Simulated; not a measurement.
Ionisation ladder of rhenium, from Re LI to Re LXXV (ions without a valid solution omitted). Each ion is in the ground configuration listed by NIST, and IE = E(next ion) - E(this ion), with E = 0 for the bare nucleus. Calculated with a radial shooting solver on a logarithmic mesh with Libxc functionals: scalar-relativistic Kohn-Sham, SCAN, spin-polarised, spherical densities, finite nucleus; open shells are filled with parallel spins first (spin-orbit coupling, left out, can overturn this in heavy ions); meta-GGA in the generalised Kohn-Sham scheme; Fermi nuclear charge, rms radius 5.3698 fm.

species    configuration  IE, Delta-SCF (eV)  -e(HOMO) (eV)     HOMO  IE, NIST (eV)    kind  error (eV)
Re LI           [Ar] 3d7              4629.8         4568.0  3d down           4609  theory       +20.8
Re LII          [Ar] 3d6              4758.2         4696.3  3d down           4745  theory       +13.2
Re LIII         [Ar] 3d5              4937.7         4872.6    3d up           4877  theory       +60.7
Re LIV          [Ar] 3d4              5073.0         5007.6    3d up           5099  theory       -26.0
Re LV           [Ar] 3d3              5208.8         5143.2    3d up           5236  theory       -27.2
Re LVI          [Ar] 3d2              5344.8         5279.1    3d up           5388  theory       -43.2
Re LVII         [Ar] 3d1              5481.0         5415.2    3d up           5528  theory       -47.0
Re LVIII            [Ar]              6038.6         5982.3       3p           5919  theory      +119.6
Re LIX      [Ne] 3s2 3p5              6157.5         6101.8  3p down           6042  theory      +115.5
Re LX       [Ne] 3s2 3p4              6273.3         6219.3  3p down           6176  theory       +97.3
Re LXI      [Ne] 3s2 3p3              6440.4         6382.3    3p up           6300  theory      +140.4
Re LXVI             [Ne]             16539.6        16382.9       2p          16080  theory      +459.6
Re LXVII    [He] 2s2 2p5             16865.0        16710.5  2p down          16410  theory      +455.0
Re LXVIII   [He] 2s2 2p4             17179.7        17030.7  2p down          16780  theory      +399.7
Re LXIX     [He] 2s2 2p3             17648.5        17485.4    2p up          17120  theory      +528.5
Re LXX      [He] 2s2 2p2             17983.6        17822.8    2p up          19000  theory     -1016.4
Re LXXI     [He] 2s2 2p1             18307.6        18152.4    2p up          19420  theory     -1112.4
Re LXXII        [He] 2s2             19994.7        19885.7       2s          19950  theory       +44.7
Re LXXIII       [He] 2s1               20335          20224    2s up        20297.4  theory       +37.3
Re LXXIV            [He]               81861          81387       1s        81556.6  theory      +304.2
Re LXXV              1s1               83305          82828    1s up        83162.4  theory      +143.0

Reference values: NIST Atomic Spectra Database (exp. = measured, semi-emp. = semi-empirical, theory = theoretical value adopted there). The ionisation energy per charge of the ion left behind rises most, in proportion, at Re LXXIV ([He]), from 278.56 to 1106.2 eV. Open shells are spherical and high-spin; term and fine-structure splittings are not resolved. Spin-orbit splitting is averaged out at the scalar-relativistic level.

Timing: 23 timed runs behind this took 0.04 to 0.3 s of wall time each (median 0.11 s), on one thread (processor not recorded).
